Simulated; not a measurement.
Results of a calculation; reference values are marked as such.
All-electron atom: Rg in [Rn] 5f13 6d10 7s2 (a chosen configuration; the ground configuration is not known).

Level of theory: scalar-relativistic Kohn-Sham, PBE, spin-polarised, spherical densities, finite nucleus; open shells are filled with parallel spins first (spin-orbit coupling, left out, can overturn this in heavy ions); Fermi nuclear charge, rms radius 6.05 fm (estimated from 0.836 A^(1/3) + 0.57 fm) (a radial shooting solver on a logarithmic mesh with Libxc functionals).

Energy parts (eV):
part                       energy
total                 -1245710.27
kinetic                1635515.77
electron-nucleus      -3307534.57
Hartree                 444548.46
exchange-correlation    -18239.93

Orbitals (lengths in bohr, moments of r in powers of bohr):
| orbital | occ. | eigenvalue (eV) | <1/r> |
|---|---|---|---|
| 1s up | 1 | -187490.1 | 182.7 |
| 1s down | 1 | -187490.1 | 182.7 |
| 2s up | 1 | -37997.46 | 43.15 |
| 2s down | 1 | -37997.45 | 43.15 |
| 2p up | 3 | -28742.71 | 30.99 |
| 2p down | 3 | -28742.70 | 30.99 |
| 3s up | 1 | -10159.11 | 15.41 |
| 3s down | 1 | -10158.85 | 15.41 |
| 3p up | 3 | -7686.646 | 12.12 |
| 3p down | 3 | -7686.353 | 12.12 |
| 3d up | 5 | -6154.394 | 10.92 |
| 3d down | 5 | -6154.156 | 10.92 |
| 4s up | 1 | -2887.014 | 6.740 |
| 4s down | 1 | -2886.842 | 6.740 |
| 4p up | 3 | -2086.586 | 5.503 |
| 4p down | 3 | -2086.450 | 5.503 |
| 4d up | 5 | -1503.426 | 4.925 |
| 4d down | 5 | -1503.270 | 4.925 |
| 4f up | 7 | -958.0029 | 4.567 |
| 4f down | 7 | -957.7524 | 4.567 |
| 5s up | 1 | -743.1809 | 3.188 |
| 5s down | 1 | -742.4996 | 3.189 |
| 5p up | 3 | -477.4618 | 2.616 |
| 5p down | 3 | -476.6245 | 2.617 |
| 5d up | 5 | -265.7990 | 2.235 |
| 5d down | 5 | -264.9135 | 2.235 |
| 5f up | 7 | -71.4249 | 1.800 |
| 5f down | 6 | -70.5900 | 1.799 |
| 6s up | 1 | -131.8609 | 1.452 |
| 6s down | 1 | -131.2739 | 1.450 |
| 6p up | 3 | -60.2961 | 1.117 |
| 6p down | 3 | -59.9549 | 1.114 |
| 6d up | 5 | -8.2608 | 0.7414 |
| 6d down | 5 | -8.1493 | 0.7386 |
| 7s up | 1 | -9.0189 | 0.5106 |
| 7s down | 1 | -8.9859 | 0.5096 |

The highest occupied level is 6d down at -8.149 eV. The spin density at the nucleus is 2.04 e/bohr^3 (1s 0.00, 2s -3.09, 3s -20.64, 4s 19.37, 5s -46.88, 6s 46.62, 7s 6.65).

The run behind this took 0.4 s on one thread (processor not recorded).
